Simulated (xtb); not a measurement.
HCl₂OZr, quartet, at a GFN2-xTB geometry of the parent state (such geometries of metal compounds can be far from the true shape) (an excited spin state: Zr(III) has one d electron, so the ground state should be a doublet).

Input for xtb:
```
$ xtb mol.xyz --gfn 0 --chrg 0 --uhf 3 --json

# file mol.xyz
5

Zr     0.27320782    -0.10491578     0.18567187
Cl    -1.68830547    -1.18329808    -0.07459920
Cl     0.09185811     1.79635712    -1.01034545
O      1.71735808    -0.65949052     1.16711550
H      2.47242749    -0.94944817     1.68026021
```

**Question.** Give the total energy at the level GFN0-xTB (xtb).

**Answer.** -13.9030 Eh

**Question.** What is the computed partial charges in atom order (GFN0-xTB)?

**Answer.** Zr1 1.25, Cl2 -0.37, Cl3 -0.37, O4 -0.98, H5 0.46
